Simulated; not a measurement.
Program: an electronic-structure code. Geometries: PBE0-D4/def2-TZVP. ΔE: electronic, gas phase. CCSD(T)/CBS adds triple-zeta CCSD(T) − MP2 to the extrapolated MP2 energy (def2 sets, frozen cores). This one scheme is used for every species. DFT in def2-TZVPP. B3LYP here is the variant with VWN-RPA as its local correlation; programs differ in this. Each species was taken in one conformer, which may not be the lowest.

Reaction (ligand exchange at the Si–N bond): `BN[SiH2]F` + `OC(O)F` → `OC(F)O[SiH2]F` + `BN`

(1) Is it downhill or uphill in electronic energy at CCSD(T)/CBS, and by how much? (Estimate.)

(2) What do these levels give: PBE-D4, r2SCAN-D4, ωB97M-V, PBE, PBE0, B3LYP, HF/def2-TZVPP, MP2/def2-TZVPP, HF/def2-QZVPP, SCS-MP2/def2-QZVPP, HF/CBS(def2), MP2/CBS(def2)? (Best estimate.)

Largest T1 diagnostic among the species: 0.012.

## Answers

(1) The calculation gave: Downhill: ΔE = -51.2 kJ/mol.

(2) The program gave: PBE-D4 -51.1, r2SCAN-D4 -55.3, ωB97M-V -53.6, PBE -50.9, PBE0 -49.8, B3LYP -56.0, HF/def2-TZVPP -55.3, MP2/def2-TZVPP -51.6, HF/def2-QZVPP -55.9, SCS-MP2/def2-QZVPP -52.4, HF/CBS(def2) -56.0, MP2/CBS(def2) -51.2 kJ/mol.

In def2-TZVPP, CCSD(T) changes the Hartree–Fock value by +3.7 kJ/mol (the triples alone add +0.2 kJ/mol) and MP2 changes it by +3.7 kJ/mol.

Wall times of runs on species here (6 to 10 atoms): PBE-D4/def2-TZVPP single point (4 runs), 0.7 to 2.2 s each on 2 to 4 threads; PBE0-D4/def2-TZVP vibrational analysis (3 runs), 9 to 92 s each on 2 threads. They ran on various Arm Neoverse and Intel Xeon processors (where recorded). Some hosts were shared, so the times are rough. The program was a development build.
